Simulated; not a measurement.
Reactions of C3H8FNOSi (`C=C[Si](N)(F)OC`).

Program: an electronic-structure code. Geometries: PBE0-D4/def2-TZVP. ΔE: electronic, gas phase. CBS: MP2 limit from def2 TZ/QZ plus the TZ coupled-cluster correction, frozen cores. This one scheme is used for every species, atoms too. DFT in def2-TZVPP. Open shells (•) are unrestricted, without spin–orbit coupling. Spin–orbit coupling would lower the free atoms: a little for C, F, O, Si. For Ge outer-core shells are correlated without core-valence functions, so the limit isn't a true one: a few kJ/mol of doubt a bond, and 10 to 20 or more in all where bonds break to atoms. Scalar relativity is left out up to krypton. Each species was taken in one conformer, which may not be the lowest.

```tsv
reaction	PBE0-D4 (kJ/mol)	ωB97X-V (kJ/mol)
`C=C[Si](N)(F)OC` → `C=COC` + `N[Si]F`	292	298
`C=C[Si](N)(F)OC` → `C=CF` + `CO[Si]N`	361	366
`C=C[Si](N)(F)OC` + HCl → `CO[Si](N)(F)Cl` + ethylene	-98	-100
`C=C[Si](N)(F)OC` + HCl → `C=C[Si](N)(Cl)OC` + H–F	41	50
`C=C[Si](N)(F)OC` → 3 C• + F• + 8 H• + N• + O• + Si•	6104	6120
`C=C[Si](N)(F)OC` + H–F → `CO[Si](N)(F)F` + ethylene	-142	-152
`C=C[Si](N)(F)OC` + H₂ → `C=C[SiH](F)OC` + NH₃	53	54
`C=C[Si](N)(F)OC` + `C=C=CO` → `C=C=COC` + `C=C[Si](N)(O)F`	-15	-15
`C=C[Si](N)(F)OC` + H₂ → `C=C[SiH](N)OC` + H–F	136	144
`C=C[Si](N)(F)OC` + `[NH2][GeH3]` → `C=C[NH][GeH3]` + `CO[SiH](N)F`	38	40
```

Problem. Give the CCSD(T)/CBS values in the same order. (An estimate is asked.)

Solution. The program gave: 301, 373, -99, 45, 6118, -149, 54, -18, 141, 47 kJ/mol.

Largest T1 diagnostic: 0.014, for `N[Si]F`.

Wall-clock times of runs on species here (2 to 15 atoms): PBE0-D4/def2-TZVPP single point (21 runs), 0.05 to 21 s each on 2 to 4 threads, plus one NVIDIA H100 GPU for 4 of the runs; PBE0-D4/def2-TZVP vibrational analysis (16 runs), 0.15 s to 3.8 min each on 2 to 4 threads. They ran on various AMD EPYC and Arm Neoverse processors (where recorded). Some hosts and some GPUs were shared, and the program was a development build.
